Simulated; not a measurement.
Consider the substitution at a C–N bond: `NCO[SiH3]` + H₂Te → `[SiH3]OC[TeH]` + NH₃.

Isolated molecules relaxed with PBE0-D4/def2-TZVP; ΔE leaves out vibrations. CCSD(T)/CBS is the MP2 limit (def2-TZVPP, def2-QZVPP) plus CCSD(T) − MP2 in def2-TZVPP, frozen cores. This one scheme is used for every species. DFT in def2-TZVPP. def2 core potentials past Kr. For Te outer-core shells are correlated without core-valence functions, which leaves a few kJ/mol of doubt a bond. One conformer a species, not always the lowest.

```
             level  ΔE (kcal/mol)
            B2PLYP           -0.5
CCSD(T)/def2-TZVPP           -0.9
```

(1) What does CCSD(T)/CBS give? (An estimate is asked.)

Largest T1 diagnostic among the species: 0.012.

Results:

(1) The program gave: -3.0 kcal/mol. The listed levels differ from it by 2.5, 2.1 kcal/mol.

The D4 term adds −2.1 kcal/mol with B3LYP and −1.1 kcal/mol with PBE0; it sums over pairs of atoms, weighted by their polarisabilities, and B3LYP, whose exchange is more repulsive, gets the larger term. In def2-TZVPP, CCSD(T) changes the Hartree–Fock value by −5.5 kcal/mol (the triples alone add −1.1 kcal/mol) and MP2 changes it by −7.3 kcal/mol. From PBE to PBE0 (25 % exact exchange), in def2-TZVPP and without D4, ΔE moves by +1.2 kcal/mol.

B3LYP here is the variant with VWN-RPA as its local correlation; programs differ in this.

CCSD(T)/CBS has its own doubt, a few kJ/mol and more with outer-core shells, so smaller differences from it don't rank the levels.

Wall times of runs on species here (3 to 11 atoms): PBE0-D4/def2-TZVPP single point (4 runs), 0.25 to 3.3 s each; CCSD(T)/def2-TZVPP single point (4 runs), 0.75 s to 7.1 min each. They ran on 2 to 4 threads of various AMD EPYC and Arm Neoverse processors (where recorded). Some hosts were shared, and the program was a development build.
